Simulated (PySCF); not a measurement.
# ²⁹Si shieldings along a series

GIAO PBE0/pcSseg-1 on GFN2-xTB geometries (PySCF, gas phase, non-relativistic):

| SMILES | IAO charge (e) of Si | σ(Si) (ppm) |
| --- | --- | --- |
| CCc1nocc1O[SiH3] | 0.875 | 384.6 |
| CC(=O)c1nocc1O[SiH3] | 0.874 | 384.5 |
| CCOc1nocc1O[SiH3] | 0.873 | 380.7 |
| C=Cc1nocc1O[SiH3] | 0.875 | 383.3 |
| OCCc1nocc1O[SiH3] | 0.875 | 382.6 |
| Cc1nocc1O[SiH3] | 0.876 | 384.1 |
| C[C@@H]1[SiH2]Oc2conc21 | 1.008 | 318.1 |

(1) Fit σ(Si) as a line in the IAO charge of Si. How well does it hold?

(2) A further member, `COCc1nocc1O[SiH3]`, has x = 0.875. What does the line predict, and what does the calculation give?

## Answers

(1) σ = 810.6 − 488.5 x, with x in e; correlation -1.00, rms deviation 1.6 ppm, largest 3.4 ppm at `CCOc1nocc1O[SiH3]`. A charge says how many electrons sit at the atom, not how easily they circulate, so such a line holds only within like compounds.

(2) The line gives 383.2 ppm; the calculation 383.0 ppm, a difference of -0.2 ppm, within the usual scatter of the fit.

Timing: 8 timed runs behind this (PBE0/pcSseg-1 NMR shielding; inputs of 15 to 19 atoms) took 23 s to 1.7 min of wall time each (median 75 s), on one thread of Arm Neoverse N1 or Arm Neoverse V2. The hosts were shared, so the times are rough.
